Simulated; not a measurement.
Spin states of Al(Me)2(OSiH3), started from a rough parent molecule geometry. Each multiplicity (1, 3) was relaxed separately from this start (or a copy with other small noise):

```xyz
14

Al     0.0688     0.5276     0.2696
C      1.6099     1.6533    -0.2586
H      2.5960     1.1733    -0.0543
H      1.6137     2.6206     0.2313
H      1.5999     1.8727    -1.3798
C     -1.1532     0.7765     1.8465
H     -1.8117    -0.1016     1.9951
H     -1.8024     1.6656     1.6657
H     -0.6371     0.9647     2.7680
O     -0.1800    -0.9070    -0.6288
Si    -0.4237    -2.2705    -1.4762
H     -1.6529    -2.8948    -0.9381
H      0.7233    -3.1686    -1.2151
H     -0.5504    -1.9118    -2.8252
```

Charge 0. Energies are electronic, without zero-point terms. Runs at multiplicity 5 are not shown (unconverged, doubtful or too high), so this orders the listed states alone. The multiplicity alone is fixed; the spatial state is the one that the search reached.

Give the order of the spin states from PBE0/def2-TZVP (unrestricted).

Singlet < triplet. The singlet lies lowest; the triplet follows 77.7 kcal/mol above it.

| state | ΔE (kcal/mol) | <S²> | point group | bonding | Hessian |
|---|---|---|---|---|---|
| singlet | 0.0 | 0.00 | C1 | same bonds, trigonal planar | not proven a minimum (small imaginary modes left: 13i cm⁻¹) |
| triplet | 77.7 | 2.01 | C1 | same bonds, pyramidal, angles summing to 298° | very flat minimum (lowest mode 20 cm⁻¹; its symmetry is not resolved) |

- singlet: distances Al1–C2 1.947 Å, Al1–C6 1.948 Å, Al1–O10 1.694 Å; angles at Al1 117, 119, 124°.
- triplet: distances Al1–C2 2.026 Å, Al1–C6 2.331 Å, Al1–O10 1.712 Å; angles at Al1 85, 99, 114°.
